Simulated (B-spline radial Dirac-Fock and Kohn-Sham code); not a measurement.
**Scattering functions of Cr⁶⁺**

System: chromium as Cr⁶⁺, configuration 1s2 2s2 2p6 3s2 3p6, inside a Watson sphere of charge -6 and radius 3 Å (a model of the Madelung potential; inside it an electron's potential energy is raised by 28.8 eV).

The computed values come from a B-spline atomic structure program: configuration-average Dirac-Fock orbitals. f₀ is the Fourier transform of the spherical electron density, S the Waller-Hartree incoherent function, and s = sin θ/λ. The electron scattering factor follows from the Mott-Bethe formula f_e = 0.023934 Å⁻¹·(Z − f₀)/s².

```tsv
s (Å⁻¹)	f₀	S	f_e (Å)
0	18.000	0.000	–
0.05	17.860	0.159	58.783
0.1	17.451	0.615	15.674
0.15	16.807	1.307	7.652
0.2	15.976	2.155	4.801
0.25	15.019	3.079	3.439
0.3	13.995	4.013	2.661
0.35	12.961	4.913	2.157
0.4	11.964	5.755	1.800
0.45	11.038	6.529	1.532
0.5	10.204	7.233	1.321
0.6	8.844	8.447	1.008
0.7	7.860	9.429	0.788
0.8	7.158	10.227	0.630
0.9	6.633	10.891	0.513
1	6.200	11.467	0.426
1.1	5.805	11.986	0.360
1.2	5.422	12.465	0.309
1.4	4.664	13.323	0.236
1.6	3.941	14.048	0.188
1.8	3.302	14.644	0.153
2	2.771	15.121	0.127
2.5	1.905	15.932	0.085
3	1.482	16.426	0.060
3.5	1.266	16.773	0.044
4	1.128	17.042	0.034
5	0.913	17.430	0.022
6	0.724	17.672	0.015
```

f₀ starts at the number of electrons, 18, and has fallen to half at s ≈ 0.59 Å⁻¹. The sum of ⟨r²⟩ over the electrons is 7.658 bohr². For an ion f_e diverges as s goes to zero, because of the net charge.
